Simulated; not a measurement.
The input (input.yaml):

```yaml
crystal:
  periodic: [false, false, false]
  atoms:
    - { symbol: B, position_ang: [0.032735, -0.284631, -0.186961] }
    - { symbol: H, position_ang: [-0.045644, -0.525927, 0.977769] }
    - { symbol: H, position_ang: [1.075168, -0.00299, -0.6701] }
    - { symbol: "N", position_ang: [-1.112099, -0.404508, -0.95793] }
    - { symbol: H, position_ang: [-2.006717, -0.631581, -0.57052] }
    - { symbol: H, position_ang: [-1.13655, -0.203396, -1.938568] }
    - { symbol: O, position_ang: [-0.312841, 2.018057, 1.002136] }
    - { symbol: Si, position_ang: [-1.714624, 2.821408, 0.667541] }
    - { symbol: H, position_ang: [-2.778878, 1.893954, 0.22949] }
    - { symbol: H, position_ang: [-2.234026, 3.556566, 1.840965] }
    - { symbol: H, position_ang: [-1.411987, 3.770862, -0.413094] }
    - { symbol: H, position_ang: [-0.350038, 1.220485, 1.567372] }
basis:
  gaussian: { orbitals: "6-31G*" }
hamiltonian:
  xc: { name: BHLYP }
  dispersion: d4
relax:
  f_tol: 0.03
  max_steps: 50
```

Run as:

```bash
$ dft run input.yaml --threads 1 --pin off --max-ram 2048MiB --backend cpu --events-out ev --progress --plain --runs-dir out
```

Hardware: 1 thread of Arm Neoverse V1, with other jobs on the host.

**Question.** Roughly how long does this run take, and how much memory?

**Answer.** 63 s, with a peak of 0.16 GiB, for 15 ionic steps.
